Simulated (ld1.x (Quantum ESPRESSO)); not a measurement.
# Configuration tests for americium (TM semilocal)

| Property | Result |
| --- | --- |
| Element | americium |
| Generator | ld1.x (Quantum ESPRESSO) 7.5 |
| Type | norm-conserving Troullier–Martins (semilocal form) |
| Functional | PBE |
| Relativity | scalar-relativistic |
| Frozen core | [Xe] 4f14 5d10 6s2 |
| Valence charge | 15 |
| Reference configuration | 5f7 6p6 6d0.5 7s1.5 7p0 |
| Partial waves | 7s (bound): rc 3.10 bohr; 6p (bound): rc 2.45 bohr; 5f (bound): rc 1.25 bohr; 6d (bound): rc 2.64 bohr |
| Local potential | the d channel |
| Core correction | none |

Energies are relative to the spin-unpolarised reference configuration 5f7 6p6 6d0.5 7s1.5 7p0; without spin polarisation the order of configurations can differ from experiment. Not all tests gave a result: 1 of 7 tests not solved or not reliable. Left out of the table: 5f7 6p6 6d0 7s1 7p1 (an occupied level unbound or not found, printed error -12.8 eV).

| valence configuration | charge | ΔE all-electron (eV) | error AE − PS (meV) |
| --- | --- | --- | --- |
| 5f7 6p6 6d0 7s2 7p0 | 0 | -1.356 | +0.5 |
| 5f7 6p6 6d0 7s0 7p0 | +2 | 16.912 | -16 |
| 5f7 6p6 6d0 7s1.5 7p0 | +0.5 | 1.195 | -0.5 |
| 5f6 6p6 6d1 7s1 7p0 | +1 | 8.326 | +48 |

Question: What are ΔE and the potential's error for 5f6 6p6 6d0 7s0 7p0?

Answer: ΔE = 39.604 eV all-electron; the error (AE − PS) is +178 meV.

Question: What are ΔE and the potential's error for 5f7 6p6 6d0 7s1 7p0?

Answer: ΔE = 5.036 eV all-electron; the error (AE − PS) is -2.8 meV.

Levels in the configuration 5f6 6p6 6d1 7s1 7p0:

```csv
level,all-electron (eV),pseudo (eV)
5f,-12.326,-12.327
6p,-31.684,-31.702
6d,-7.868,-7.838
7s,-9.741,-9.667
```

ld1.x printed “convergence not achieved” for 1 of the counted tests; its residual had stalled under 1e-8, short of the target of 1e-14.

The run behind this needed 4.8 s of wall time on one thread (processor not recorded).
